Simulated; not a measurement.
A geometry optimisation was started from the structure below. SbTe2, start arrangement: linear chain, atoms in the order Sb-Te-Te.

```xyz
3

Sb     0.0000     0.0000    -2.8513
Te     0.0000     0.0000     0.0000
Te     0.0000     0.0000     2.8513
```
Charge 0, spin multiplicity 2.

Method: PBE0-D3(BJ)/def2-TZVP with def2 ECPs, unrestricted as run.

After 5 energy evaluations the energy has fallen by 0.188 eV and the network of the start is kept, and the end is a linear chain Sb–Te–Te. The end point (C∞v): saddle of order 2, 116i, 116i cm⁻¹. The lowest imaginary mode moves mainly Te2, Te3, Sb1. The symmetry of the start probably held the run here.
Pushed off the saddle, the structure relaxes by a further 1.22 eV and now the bonds are those of the previous point: a bent chain Sb–Te–Te (now against before: Sb–Te 2.70 against 2.79 Å; sorted bond angles differing by up to 79°, perhaps another electronic state). The end point (Cs): minimum.

Final geometry:
Bond lengths (Å): Sb1–Te2 2.698, Te2–Te3 2.620; angles (°): Sb1–Te2–Te3 101.5.

Another start of this set ends 0.97 eV lower at this level ([Sb]1[Te][Te]1; C2v). Spin–orbit coupling is left out, which matters for heavy atoms. The multiplicity was held at 2; other spin states were not compared, and one may lie lower. At the first point: <S²> is 2.08 against 0.75 for a pure state, so the energy is that of a mixture of spin states. At the end point: <S²> is 1.49 against 0.75 for a pure state, so the energy is that of a mixture of spin states. Bonds are judged by distance (1.2 times the sum of covalent radii, 1.32 for bridging hydrogen, 1.5 where pieces are held stiffly; atoms across a flat four-ring of two O, N, S or halogen bridges, and doubly bridged s-block atoms, are not joined).
